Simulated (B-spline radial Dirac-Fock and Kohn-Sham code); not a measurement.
# Scattering functions of In⁴¹⁺

System: the In⁴¹⁺ ion in the configuration [He] 2s2 2p4.

The computed values come from a radial finite-basis atomic code: Dirac-Fock densities. f₀ is the Fourier transform of the spherical electron density, S the Waller-Hartree incoherent function, and s = sin θ/λ.

```
s (Å⁻¹)     f₀      S
      0  8.000  0.000
   0.08  7.996  0.006
    0.1  7.993  0.009
   0.13  7.988  0.015
   0.15  7.984  0.020
   0.19  7.975  0.032
   0.24  7.960  0.051
   0.29  7.942  0.074
   0.36  7.911  0.113
   0.45  7.861  0.176
   0.55  7.794  0.261
   0.68  7.688  0.393
   0.84  7.530  0.588
   1.04  7.296  0.875
   1.28  6.967  1.269
   1.59  6.485  1.831
   1.96  5.858  2.531
   2.42  5.062  3.372
   2.99  4.136  4.277
    3.7  3.180  5.133
   4.57  2.354  5.824
   5.65  1.756  6.340
   6.98  1.390  6.743
```

f₀ starts at the number of electrons, 8, and has fallen to half at s ≈ 3.09 Å⁻¹. The sum of ⟨r²⟩ over the electrons is 0.09429 bohr².
